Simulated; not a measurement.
A set of 12 reactions (ligand exchange), with CCSD(T)/CBS values in kJ/mol:

```csv
reaction,ΔE
`O[Si]1(O[SiH3])CO1` + `OC[SiH2]S` → `[SiH3]OC[SiH2]S` + `O[Si]1(O)CO1`,15.3
`NC[SiH](N)F` + H–F → `N[SiH](F)F` + CH₃NH₂,-156.6
`[OH][Nb](=[S])([Cl])[Cl]` + H–F → `[OH][Nb]([F])(=[S])[Cl]` + HCl,4.0
`CO[SiH2][Si](O)(O)F` + H₂Se → `O[Si](O)(F)[SeH]` + `CO[SiH3]`,-74.5
`CC[SiH](F)[SiH3]` + `CO[SiH2]S` → `CO[SiH2]S[SiH3]` + `CC[SiH2]F`,-76.5
`N[SiH2][GeH3]` + `OCS` → `OC[S][GeH3]` + `N[SiH3]`,-36.1
`[CH3][Ge][Br]` + NH₃ → `[CH3][Ge][NH2]` + HBr,63.0
`[OH][Ga]([Cl])[Br]` + NH₃ → `[NH2][Ga]([Cl])[Br]` + H₂O,6.7
`OB[SiH]1C[SiH2]1` + HCl → `Cl[SiH]1C[SiH2]1` + `BO`,-94.9
`CB(N)P` + `BN` → `BNB(C)N` + PH₃,-61.0
`[CH3][Al]([OH])[SeH]` + H–F → `[OH][Al]([F])[SeH]` + CH₄,-180.1
`F[CH2][GeH]([F])[SiH3]` + NH₃ → `[NH2][GeH]([F])[SiH3]` + `CF`,-47.4
```

Calculated with an electronic-structure code (gas phase, PBE0-D4/def2-TZVP geometries, no zero-point term in ΔE). CBS: MP2 limit from def2 TZ/QZ plus the TZ coupled-cluster correction, frozen cores. This one scheme is used for every species. Functionals use def2-TZVPP. B3LYP here is the variant with VWN-RPA as its local correlation; programs differ in this. Elements past krypton have def2 core potentials. For Br, Ga, Ge, Nb, Se outer-core shells are correlated without core-valence functions, which leaves a few kJ/mol of doubt a bond. Scalar relativity is left out up to krypton. Each species was taken in one conformer, which may not be the lowest.

(1) Give the mean, mean absolute and largest difference (level minus CCSD(T)/CBS, kJ/mol) for: PBE-D4, PBE0-D4, B3LYP-D4, ωB97X-V, B2PLYP, PBE, PBE0, MP2/def2-TZVPP, SCS-MP2/def2-TZVPP, CCSD(T)/def2-TZVPP, SCS-MP2/def2-QZVPP, HF/CBS(def2), MP2/CBS(def2), CCSD/CBS(def2). (An estimate is asked.)

The largest T1 diagnostic in the set is 0.023, for `[OH][Nb]([F])(=[S])[Cl]` (customary mark 0.02).

CCSD(T)/CBS is a level of theory with its own doubt, and the functionals carry their triple-zeta basis error, so these figures describe this set and don't rank the functionals.

Results:

(1) The calculation gave: 
```tsv
level	mean	mean absolute	largest
PBE-D4	6.7	9.4	14.1
PBE0-D4	4.5	5.8	8.2
B3LYP-D4	0.4	3.9	-12.0
ωB97X-V	-0.7	3.8	-20.0
B2PLYP	-1.9	4.4	-10.3
PBE	5.9	9.2	17.2
PBE0	3.7	5.6	11.5
MP2/def2-TZVPP	-1.7	4.8	13.8
SCS-MP2/def2-TZVPP	-3.3	5.0	-7.0
CCSD(T)/def2-TZVPP	0.1	2.6	5.8
SCS-MP2/def2-QZVPP	-3.6	5.2	-9.6
HF/CBS(def2)	-9.4	13.8	-34.8
MP2/CBS(def2)	-1.9	5.5	18.0
CCSD/CBS(def2)	-1.1	2.0	-4.2
```

Wall-clock times of runs on species here (2 to 14 atoms): PBE-D4/def2-TZVPP single point (43 runs), 0.2 to 4.5 s each on 2 to 4 threads, plus one NVIDIA H100 GPU for 2 of the runs; wB97X-V/def2-TZVPP single point (43 runs), 0.4 to 16 s each on 2 to 4 threads, plus one NVIDIA H100 GPU for 2 of the runs; CCSD(T)/def2-TZVPP single point (43 runs), 0.25 s to 8 min each on 2 to 4 threads, plus one NVIDIA H100 GPU for 8 of the runs; PBE0-D4/def2-TZVP vibrational analysis (37 runs), 0.8 s to 4.9 min each on 2 to 4 threads, plus one NVIDIA H100 GPU for 2 of the runs. They ran on various AMD EPYC, Arm Neoverse and Intel Xeon processors (where recorded). Some hosts and some GPUs were shared, so the times are rough. The program was a development build.
